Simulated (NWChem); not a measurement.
```tsv
	SMILES	formula	geometry optimised at
A	[Ta]([OH])([F])([F])=[NH]	TaNH2OF2	PBE0/def2-SVP
B	[SiH3][GeH]([OH])[OH]	GeSiH6O2	PBE0/def2-SVP
C	[SH][In]([Cl])[Cl]	InHSCl2	PBE0/def2-SVP
D	[F][Ge]([F])([Cl])[Cl]	GeCl2F2	PBE0/def2-SVP
```

Task: Rank by dipole moment, lowest first, as NWChem gives it at M06-2X/def2-SVP; def2 core potentials past Kr. Flexible species stand in one conformer each, which need not be the lowest.

Result: B (0.24 D), D (1.20 D), C (1.76 D), A (2.73 D)
